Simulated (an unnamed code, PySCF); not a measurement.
Constitutional and geometric isomers with formula CH3BO2. All species are isolated molecules in the gas phase. One relaxed conformer stands for each flexible species; it need not be the lowest. Strings in code marks are SMILES.

Quantity: vertical ionisation energy (energy after one electron is removed minus that of the parent at the parent's geometry), in eV.

Level 1: frozen-core MP2/cc-pVTZ // B3LYP-D3(BJ)/def2-TZVP (unnamed code)
Level 2: B3LYP/6-31G* // B3LYP-D3(BJ)/def2-TZVP (PySCF)
Level 3: PBE/6-31G* // B3LYP-D3(BJ)/def2-TZVP (PySCF)
Level 4: minus the HOMO energy of PBE-D3(BJ)/def2-TZVP // B3LYP-D3(BJ)/def2-TZVP (PySCF)

```json
[
 {"species": "`BOC=O` (B–O–C–O torsion 29°)", "level 1": "11.95", "level 2": "11.10", "level 3": "10.65", "level 4": "7.17"},
 {"species": "`COB=O`", "level 1": "12.20", "level 2": "11.20", "level 3": "[?]", "level 4": "7.37"},
 {"species": "`BC(=O)O`", "level 1": "11.18", "level 2": "10.53", "level 3": "[?]", "level 4": "6.82"},
 {"species": "`B=C(O)O`", "level 1": "8.39", "level 2": "[?]", "level 3": "7.95", "level 4": "[?]"}
]
```

Task: What belongs in the gaps?

Result: 
- `COB=O`, level 3: 10.89
- `BC(=O)O`, level 3: 10.37
- `B=C(O)O`, level 2: 8.09
- `B=C(O)O`, level 4: 4.77
